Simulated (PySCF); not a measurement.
## Working out the ionisation energy of At²⁺

At²⁺ [Xe] 4f14 5d10 6s2 6p3 (4S) → At³⁺ [Xe] 4f14 5d10 6s2 6p2 (3P). Computed with PySCF 2.14 in aug-cc-pVTZ-PP with one added diffuse shell each of d, f type with ECP60MDF (6s5p5d3f, 67 functions), with a scalar-relativistic core potential. Frozen: 5s2 5p6 5d10. Energies in hartree (1 hartree = 27.21139 eV):

```json
{"part": "UHF", "At²⁺ (lower)": "-260.418725", "At³⁺ (upper)": "-259.381202"}
{"part": "MP2 opposite-spin", "At²⁺ (lower)": "-0.037999", "At³⁺ (upper)": "-0.032454"}
{"part": "MP2 same-spin", "At²⁺ (lower)": "-0.014444", "At³⁺ (upper)": "-0.006799"}
```

Problem. What does Hartree-Fock give?

Solution. (-259.381202) − (-260.418725) = 1.037523 hartree = 28.232 eV.

Problem. What do MP2 and SCS-MP2 (6/5 opposite-spin, 1/3 same-spin) give?

Solution. The opposite-spin parts differ by 0.151 eV and the same-spin parts by 0.208 eV. MP2: 28.232 + (0.151) + (0.208) = 28.591 eV. SCS-MP2: 28.232 + 1.2 × (0.151) + (0.208)/3 = 28.483 eV.

Reference: 26.58 ± 0.05 eV (semi-empirical (NIST evaluation); NIST Atomic Spectra Database, ionization energies), between the lowest levels; spin-orbit coupling is absent from the calculation.

What remains against the reference includes basis incompleteness, the frozen core and correlation beyond second order.
